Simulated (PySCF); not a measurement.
Isomers C$_{8}$H$_{11}$P:

A. SMILES C=Cc1c[pH]c(C)c1C
B. SMILES C(C)(C)c1ccccp1
C. SMILES C(=C)P1C=CC(C)C=C1

Spectrum 1. ¹H NMR (400 MHz, computed): δ 8.98 (m, 1H), 7.83 (m, 1H), 7.72 (m, 1H), 7.50 (m, 1H), 2.67 (m, 1H), 1.46 (d, 6H). ¹³C{¹H} NMR (computed): δ 195.4 (C), 164.8 (CH), 138.8 (CH), 136.8 (CH), 134.5 (CH), 45.1 (CH), 30.6 (CH3).

Spectrum 2. ¹H NMR (400 MHz, computed): δ 6.51 (m, 1H), 6.29 (m, 2H), 6.27 (m, 1H), 6.05 (m, 1H), 5.99 (m, 2H), 2.82 (m, 1H), 1.02 (d, 3H). ¹³C{¹H} NMR (computed): δ 149.0 (CH), 143.9 (CH), 140.9 (CH2), 132.4 (CH), 36.2 (CH), 23.8 (CH3).

Spectrum 3. ¹H NMR (400 MHz, computed): δ 6.72 (m, 1H), 6.71 (m, 1H), 5.92 (m, 1H), 5.47 (m, 1H), 5.45 (m, 1H), 2.15 (m, 3H), 2.07 (s, 3H). ¹³C{¹H} NMR (computed): δ 159.0 (C), 149.6 (C), 144.8 (C), 140.9 (CH), 127.8 (CH), 123.5 (CH2), 15.2 (CH3), 15.2 (CH3).

Theoretical values (PySCF): PBE0/pcSseg-1 with gauge-including orbitals, PBE0-D3(BJ)/def2-SVP geometry. Relativity neglected, isolated molecule, rapidly exchanging positions averaged, one computed conformer.

Shifts are taken against calculated references (same method and geometry level): ¹H (31.27 ppm), ¹³C (184.41 ppm) against TMS. Splittings of carbon signals by F and P are missing where no couplings were computed. Where no couplings were computed, multiplicities follow the n + 1 count of equivalent neighbours, and m marks all less simple cases (inequivalent or close neighbours, rings, F or P nearby). Shifts are as computed. Against solution values, carbons near 30 ppm lie about +2 ppm off and those near 130 ppm about +5 ppm. Of 1313 compounds with measured shifts, 239 miss one by over three times the rms of a fit or turn the order of signals round; such compounds aren't used in these exercises.

Which spectrum belongs to which compound?

## Answers

1–B, 2–C, 3–A.

- Spectrum 1 (B): 7 ¹³C signals; δC 138.8 is an aromatic CH; δC 136.8 is an aromatic CH.
- Spectrum 2 (C): 6 ¹³C signals; δC 149.0 is an alkene CH; δC 143.9 is an alkene CH.
- Spectrum 3 (A): 8 ¹³C signals; δC 140.9 is an alkene CH; δC 123.5 is a terminal =CH2 carbon.

Time and hardware: 3 timed runs behind this (PBE0/pcSseg-1 NMR shielding; inputs of 20 atoms) needed 39 to 72 s of wall time each, on one thread of Arm Neoverse V1 (where recorded). Some hosts were shared, so the times are rough.
